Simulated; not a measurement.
`[CH3][AlH][NH][AlH2]` + `F[SiH]1CC1` → `[AlH2][NH][AlH2]` + `C[C@@H]1C[Si@@H]1F`  (redistribution)

Gas-phase electronic energies from the program, PBE0-D4/def2-TZVP geometries. CCSD(T)/CBS is the MP2 limit (def2-TZVPP, def2-QZVPP) plus CCSD(T) − MP2 in def2-TZVPP, frozen cores. DFT in def2-TZVPP. Each species was taken in one conformer, which may not be the lowest.

**Question.** Is it downhill or uphill in electronic energy at CCSD(T)/CBS, and by how much? (Estimate.)

**Answer.** The calculation gave: Uphill: ΔE = +0.47 eV.

**Question.** What do these levels give: PBE0, r2SCAN0, CCSD(T)/def2-SVP, HF/def2-QZVPP, MP2/def2-QZVPP, MP2/CBS(def2)? (An estimate is asked.)

**Answer.** Computed: PBE0 0.49, r2SCAN0 0.51, CCSD(T)/def2-SVP 0.30, HF/def2-QZVPP 0.42, MP2/def2-QZVPP 0.47, MP2/CBS(def2) 0.48 eV.

Largest T1 diagnostic among the species: 0.012.

At CCSD(T), def2-SVP lies −0.17 eV from the extrapolated value and def2-TZVPP −0.01 eV. From BLYP to BHLYP (50 % exact exchange), in def2-TZVPP and without D4, ΔE moves by −0.03 eV. In def2-TZVPP, CCSD(T) changes the Hartree–Fock value by +0.04 eV (the triples alone add +0.00 eV) and MP2 changes it by +0.04 eV.

Wall-clock times of runs on species here (8 to 12 atoms): PBE0-D4/def2-TZVPP single point (4 runs), 2.2 to 4.8 s each; PBE0-D4/def2-TZVP vibrational analysis (4 runs), 60 s to 4.6 min each. They ran on 2 to 4 threads of various Arm Neoverse and Intel Xeon processors. The hosts were shared, and the program was a development build.
